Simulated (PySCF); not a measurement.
Al(Cl)(OH)2(NH3) (AlClH₅NO₂), SMILES N.[OH][Al]([OH])[Cl] (of its parts, which are bonded in the computed structure), neutral, multiplicity 1. Atoms are numbered in the order given.

```xyz
10

Al    -0.2707    -0.2596     0.0000
Cl     1.8430     0.1269     0.0000
O     -0.9440    -0.7668     1.5029
H     -0.6437    -1.5246     2.0093
O     -0.9440    -0.7668    -1.5029
H     -0.6437    -1.5246    -2.0093
N     -1.0941     1.5594     0.0000
H     -1.6806     1.6546    -0.8326
H     -1.6806     1.6546     0.8326
H     -0.4021     2.3111     0.0000
```
Charge 0, spin multiplicity 1.

Coordinates come from a r2SCAN-D4/def2-SVP optimisation. The structure was generated by enumeration; whether it is a known compound was not checked. Other conformers were not sampled.

Computed with PySCF with PBE/def2-TZVP.

Isolated molecule, no solvent.

The total energy is -910.63502 hartree. The point group is Cs, the highest occupied level is -6.22 eV and the lowest empty level is -0.90 eV. The orbital gap comes out as 5.32 eV. The dipole moment is 0.748 e·Å, the quadrupole, principal values (traceless, Buckingham form, about the centre of nuclear charge) is -14.43, -4.38, 18.82 D·Å and the mean static polarisability is 53.1 bohr³ (7.87 Å³). The polarisability, principal values is 50.6, 50.9, 57.8 bohr³.
